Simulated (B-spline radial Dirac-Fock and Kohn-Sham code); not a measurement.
# Hs: scattering cross sections and density moments

System: neutral hassium, [Rn] 5f14 6d6 7s1 7p1 (not the ground configuration).

Model: relativistic Hartree-Fock (Dirac-Fock) wave functions, averaged over the configuration. Program: a radial atomic solver.

| Item | Value |
| --- | --- |
| Sum of ⟨r⟩ | 62.43 bohr |
| Sum of ⟨r²⟩ | 98.43 bohr² |
| Sum of ⟨1/r⟩ | 1078.7 per bohr |
| Langevin diamagnetic susceptibility | -78.0 × 10⁻⁶ cm³/mol |
| Lamb shielding (α²/3)Σ⟨1/r⟩ | 19150 ppm |

Coherent scattering is the Thomson cross section weighted by f₀², without anomalous dispersion; incoherent scattering is Klein-Nishina weighted by S. The Lamb formula is the non-relativistic shielding expression. Electron correlation is left out.

| hν (keV) | coherent (b) | incoherent (b) | incoherent per electron (b) |
| --- | --- | --- | --- |
| 2 | 6871 | 4.048 | 0.0375 |
| 5 | 5028 | 10.62 | 0.0983 |
| 10 | 3112 | 18.73 | 0.173 |
| 20 | 1565 | 29.03 | 0.269 |
| 30 | 943.5 | 34.82 | 0.322 |
| 50 | 459.2 | 40.38 | 0.374 |
| 200 | 47.68 | 39.65 | 0.367 |
| 1000 | 2.484 | 22.46 | 0.208 |

Incoherent scattering overtakes coherent scattering between 200 and 1000 keV.

Values without a named source are computed, but for edge energies of neutral atoms, which are taken from tables.
